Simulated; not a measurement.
Consider the formal exchange of groups at the In–F bond: `[F][In]([Cl])[Cl]` + `CCC(C)N` → `C[CH2][In]([Cl])[Cl]` + `CC(N)F`.

Calculated with an electronic-structure code (gas phase, PBE0-D4/def2-TZVP geometries, no zero-point term in ΔE). CBS: MP2 limit from def2 TZ/QZ plus the TZ coupled-cluster correction, frozen cores. Functionals use def2-TZVPP. def2 core potentials past Kr. For In outer-core shells are correlated without core-valence functions, which leaves a few kJ/mol of doubt a bond. Each species was taken in one conformer, which may not be the lowest.

(1) Is it downhill or uphill in electronic energy at CCSD(T)/CBS, and by how much? (Estimate.)

(2) What do these levels give: LDA (SPW92), CAM-B3LYP-D4, ωB97X-V, ωB97M-V, RPA@PBE/def2-TZVPP, CCSD(T)/def2-SVP, HF/def2-TZVPP, SCS-MP2/def2-TZVPP, CCSD/def2-TZVPP, HF/def2-QZVPP, HF/CBS(def2), CCSD/CBS(def2)? (Best estimate.)

Largest T1 diagnostic among the species: 0.014.

Answers

(1) The calculation gave: Uphill: ΔE = +0.53 eV.

(2) Computed: LDA (SPW92) 0.31, CAM-B3LYP-D4 0.45, ωB97X-V 0.49, ωB97M-V 0.47, RPA@PBE/def2-TZVPP 0.47, CCSD(T)/def2-SVP 0.59, HF/def2-TZVPP 0.50, SCS-MP2/def2-TZVPP 0.51, CCSD/def2-TZVPP 0.48, HF/def2-QZVPP 0.54, HF/CBS(def2) 0.54, CCSD/CBS(def2) 0.53 eV.

From PBE to PBE0 (25 % exact exchange), in def2-TZVPP and without D4, ΔE moves by +0.03 eV. The D4 term adds +0.04 eV with B3LYP and +0.02 eV with PBE0; it sums over pairs of atoms, weighted by their polarisabilities, and B3LYP, whose exchange is more repulsive, gets the larger term.

B3LYP here is the variant with VWN-RPA as its local correlation; programs differ in this.

Wall-clock times of runs on species here (4 to 16 atoms): PBE0-D4/def2-TZVPP single point (4 runs), 1.9 to 12 s each on 2 to 4 threads; PBE0-D4/def2-TZVP vibrational analysis (4 runs), 41 s to 4 min each on 2 to 4 threads, plus one NVIDIA H100 GPU for one of the runs. They ran on various AMD EPYC, Arm Neoverse and Intel Xeon processors (where recorded). Some hosts and some GPUs were shared, and the program was a development build.
